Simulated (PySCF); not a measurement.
Ga(Cp) (C5H5Ga), SMILES [Ga+].c1cc[cH-]c1 (of its parts, which are bonded in the computed structure), neutral, multiplicity 1. Heavy atoms are numbered as in [Ga+:1].[cH:2]1[cH:3][cH:4][cH-:5][cH:6]1. Hydrogens are named by the atom that carries them.

Geometry optimised at ωB97X-D3(BJ)/def2-SVP. The isomer is the one that the SMILES or the coordinates give; other isomers of the formula were not compared.

Calculation: B3LYP/pcSseg-1 run with PySCF.

GIAO shieldings, no solvent; atoms alike by connectivity are averaged. δ = σ(ref) − σ: ¹³C against TMS (σ = 181.3 ppm); ¹H against TMS (σ = 31.68 ppm), references at their B3LYP-D3(BJ)/def2-TZVP geometries, non-relativistic.

**Question.** Estimate the chemical shifts. (An estimate is asked for; the answer gives what the named calculation found.)

**Answer.** 
| nucleus | atoms | count | δ (ppm) |
|---|---|---|---|
| ¹³C | C2 (CH) | 5 | 115.0 |
| ¹H | H on C2 | 5 | 6.42 |
